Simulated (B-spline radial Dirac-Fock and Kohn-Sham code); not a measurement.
# X-ray lines that fill the 2p3/2 vacancy in Rn²⁺

System: the Rn²⁺ ion, [Xe] 4f14 5d10 6s2 6p4, inside a Watson sphere of charge -2 and radius 2.4 Å (a model of the Madelung potential; inside it an electron's potential energy is raised by 12.0 eV).

These are calculated numbers from an atomic code on a B-spline grid; the model is independent-particle radiative and Coulomb Auger rates from relativistic LDA hole-state orbitals, with Dirac-Fock energies.

```tsv
line	multipole	energy (eV)	width (meV)	share (%)
Lℓ	E1	10128.2	109	4.19
L3-M2	E2	10453.6	1.33	0.0513
L3-M3	E2	11074.5	1.20	0.0464
Lα2	E1	11596.7	203	7.83
Lα1	E1	11724.7	1790	68.9
Lβ6	E1	13512.8	27.4	1.06
Lβ15	E1	14046.3	38.8	1.50
Lβ2	E1	14075.6	353	13.6
L3-N7	E2	14388.2	2.17	0.0836
Lβ7	E1	14395.7	6.47	0.249
L3-O4	E1	14562.7	6.18	0.238
Lβ5	E1	14567.2	55.9	2.15
L3-P1	E1	14593.2	1.19	0.0458
```

The listed lines hold 100.0 % of the radiative rate. The radiative width is 2.59 eV in the length form and 2.63 eV in the velocity form; the two differ because the transition energies are not eigenvalue differences of the potential that gave the orbitals.
